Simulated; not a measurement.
Geometry optimisation, RHF/def2-SVP.

input.yaml

```yaml
crystal:
  periodic: [false, false, false]
  atoms:
    - { symbol: Ti, position_ang: [-0.238431, -0.055104, -0.523238] }
    - { symbol: Cl, position_ang: [-0.450749, 0.845539, 2.924797] }
    - { symbol: F, position_ang: [1.117909, -0.812354, 0.21538] }
    - { symbol: F, position_ang: [-0.058963, 1.654132, -0.576195] }
    - { symbol: F, position_ang: [-0.300871, -0.602521, -2.153422] }
    - { symbol: O, position_ang: [-1.830959, -0.559304, 0.269323] }
    - { symbol: Si, position_ang: [-3.388621, -1.137497, 0.153829] }
    - { symbol: H, position_ang: [-3.357095, -2.585051, -0.136664] }
    - { symbol: H, position_ang: [-4.063577, -0.895673, 1.445231] }
    - { symbol: H, position_ang: [-4.096393, -0.424106, -0.92908] }
    - { symbol: H, position_ang: [-1.392051, 0.139138, 2.323239] }
basis:
  gaussian: { orbitals: def2-SVP }
hamiltonian:
  xc: hf
relax:
  f_tol: 0.03
  max_steps: 50
```

Launched with:

```bash
$ dft run input.yaml --threads 4 --pin off --max-ram 5120MiB --backend cpu --events-out ev --progress --plain --runs-dir out
```

Task: Where does it end, and by what steps?

Result: The run ended unconverged. The force dipped under the threshold on the way, but the program's further checks kept it going. After 49 steps the energy has fallen by 0.347 eV; H10 moved furthest, 1.39 Å.

```json
{"step": "0", "energy less start (eV)": "0.0000", "largest force component (eV/Å)": "1.794", "accepted": "yes"}
{"step": "2", "energy less start (eV)": "-0.1685", "largest force component (eV/Å)": "0.411", "accepted": "yes"}
{"step": "4", "energy less start (eV)": "-0.1852", "largest force component (eV/Å)": "0.208", "accepted": "yes"}
{"step": "6", "energy less start (eV)": "-0.1995", "largest force component (eV/Å)": "0.654", "accepted": "yes"}
{"step": "8", "energy less start (eV)": "-0.2315", "largest force component (eV/Å)": "0.162", "accepted": "yes"}
{"step": "10", "energy less start (eV)": "-0.2399", "largest force component (eV/Å)": "0.187", "accepted": "yes"}
{"step": "12", "energy less start (eV)": "-0.2533", "largest force component (eV/Å)": "0.079", "accepted": "yes"}
{"step": "14", "energy less start (eV)": "-0.1982", "largest force component (eV/Å)": "1.671", "accepted": "no"}
{"step": "16", "energy less start (eV)": "-0.2623", "largest force component (eV/Å)": "0.593", "accepted": "no"}
{"step": "18", "energy less start (eV)": "-0.2700", "largest force component (eV/Å)": "0.091", "accepted": "yes"}
{"step": "20", "energy less start (eV)": "-0.2755", "largest force component (eV/Å)": "0.355", "accepted": "yes"}
{"step": "22", "energy less start (eV)": "-0.2903", "largest force component (eV/Å)": "0.489", "accepted": "yes"}
{"step": "24", "energy less start (eV)": "-0.3009", "largest force component (eV/Å)": "0.172", "accepted": "yes"}
{"step": "26", "energy less start (eV)": "-0.3119", "largest force component (eV/Å)": "0.411", "accepted": "yes"}
{"step": "28", "energy less start (eV)": "-0.3217", "largest force component (eV/Å)": "0.166", "accepted": "yes"}
{"step": "30", "energy less start (eV)": "-0.3117", "largest force component (eV/Å)": "0.762", "accepted": "no"}
{"step": "32", "energy less start (eV)": "-0.3269", "largest force component (eV/Å)": "0.053", "accepted": "yes"}
{"step": "34", "energy less start (eV)": "-0.3285", "largest force component (eV/Å)": "0.224", "accepted": "yes"}
{"step": "36", "energy less start (eV)": "-0.3335", "largest force component (eV/Å)": "0.034", "accepted": "yes"}
{"step": "38", "energy less start (eV)": "-0.3357", "largest force component (eV/Å)": "0.064", "accepted": "yes"}
{"step": "40", "energy less start (eV)": "-0.3383", "largest force component (eV/Å)": "0.123", "accepted": "yes"}
{"step": "42", "energy less start (eV)": "-0.3363", "largest force component (eV/Å)": "0.418", "accepted": "no"}
{"step": "44", "energy less start (eV)": "-0.3440", "largest force component (eV/Å)": "0.034", "accepted": "yes"}
{"step": "46", "energy less start (eV)": "-0.3457", "largest force component (eV/Å)": "0.073", "accepted": "yes"}
{"step": "48", "energy less start (eV)": "-0.3464", "largest force component (eV/Å)": "0.146", "accepted": "yes"}
{"step": "49", "energy less start (eV)": "-0.3474", "largest force component (eV/Å)": "0.152", "accepted": "yes"}
```

```xyz
11
Properties=species:S:1:pos:R:3
Ti -0.219 -0.194 -0.681
Cl -1.616 0.834 3.095
F 0.639 -0.069 0.839
F -0.204 1.353 -1.459
F 0.586 -1.354 -1.685
O -1.845 -0.697 -0.373
Si -3.412 -1.109 0.061
H -4.021 -1.826 -1.074
H -3.354 -1.984 1.245
H -4.162 0.125 0.350
H -0.452 0.488 2.694
```

Run time: 2.4 min on 4 threads of Intel(R) Xeon(R) Platinum 8259CL CPU @ 2.50GHz (Skylake/Cascade Lake), with other jobs on the host, peak memory 0.47 GiB.
